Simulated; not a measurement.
The gradient vanishes at this geometry of disilylmethane (point group Cs).

```xyz
11

Si     1.1481     0.9886    -0.4896
C     -0.0607    -0.4492    -0.6430
Si    -1.1136    -0.7158     0.8846
H      2.5424     0.5181    -0.6418
H      0.8762     2.0124    -1.5224
H      1.0260     1.6350     0.8382
H      0.4953    -1.3677    -0.8524
H     -0.7192    -0.2776    -1.4994
H     -0.2447    -0.9920     2.0507
H     -2.0436    -1.8541     0.7086
H     -1.9063     0.5021     1.1664
```
Charge 0, spin multiplicity 1.

Problem. A frequency calculation with frozen-core MP2/def2-TZVP, restricted follows. What does it show?

Solution. First-order saddle, 123i cm⁻¹. Modes (cm⁻¹): 123i, 165, 169, 464, 565, 597, 607, 776, 789, 815, 952, 974, 981, 984, 988, 995, 1035, 1069, 1419, 2274, 2281, 2286, 2287, 2288, 2291, 3080, 3142. The lowest imaginary mode moves mainly H4, H5, H6. Stepping along it and relaxing lowers the energy by 1.18 kcal/mol: the bonds are kept (that point against this one: another conformation, H–Si–C–Si torsions 60/180° against 0/60/120/180°), and the point group is then C2v (minimum).
